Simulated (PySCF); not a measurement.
Choosing a molecule for a target property.

Each SMILES stands for a single optimised conformer of the isolated species (atoms past krypton carry core potentials, spin–orbit coupling is left out). Electronic properties by PySCF.

The conformers computed, where there is a choice (atom-mapped SMILES and torsion angles):
- `[CH3:1][C:2]#[C:3][C@@H:4]1[CH2:5][Si@H:6]1[N:7]([CH3:8])[CH3:9]`: C5–Si6–N7–C8 164°
- `[CH2:1]=[C:2]([CH3:3])/[CH:4]=[N:5]/[SiH2:6][C:7](=[CH2:8])[CH3:9]`: C1–C2–C4–N5 180°, C4–N5–Si6–C7 -126°, N5–Si6–C7–C8 -2°
- `[CH:1]#[C:2][CH2:3][C:4]([CH3:5])([CH3:6])[SiH2:7][N:8]=[CH2:9]`: C2–C3–C4–C5 -62°, C3–C4–Si7–N8 -58°, C4–Si7–N8–C9 -123°

The conformers of `O[Si@H]1CCCN1` aren't listed.

Task: Wanted: lowest triplet excitation (Tamm–Dancoff) above 4.7 eV (TDA PBE0/def2-SVPD) and static isotropic polarisability below 126 au (PBE0/def2-SVPD), at PBE0-D3(BJ)/def2-SVP geometries. Which candidate meets both?
A. `CC#C[C@@H]1C[Si@H]1N(C)C`
B. `O[Si@H]1CCCN1`
C. `[Cl][Zr]1([Cl])([Cl])([Cl])<-[NH2]CC[NH2]->1`
D. `C#CCC(C)(C)[SiH2]N=C`
E. `C=C(C)/C=N/[SiH2]C(=C)C`

Result: B. Computed values:
```
                                     species  lowest triplet excitation (Tamm–Dancoff)  static isotropic polarisability
                     C=C(C)/C=N/[SiH2]C(=C)C                                   3.26 eV                         127.6 au
                        C#CCC(C)(C)[SiH2]N=C                                   3.41 eV                         118.4 au
                    CC#C[C@@H]1C[Si@H]1N(C)C                                   4.45 eV                         125.1 au
[Cl][Zr]1([Cl])([Cl])([Cl])<-[NH2]CC[NH2]->1                                   4.91 eV                         140.7 au
                               O[Si@H]1CCCN1                                   5.84 eV                          70.8 au
```

Timing: 5 timed runs behind this (TDDFT PBE0/def2-SVPD; inputs of 15 to 22 atoms) took 61 s to 22 min of wall time each (median 11 min), on one thread of various Arm Neoverse processors. The hosts were shared with other jobs, which can slow a run.
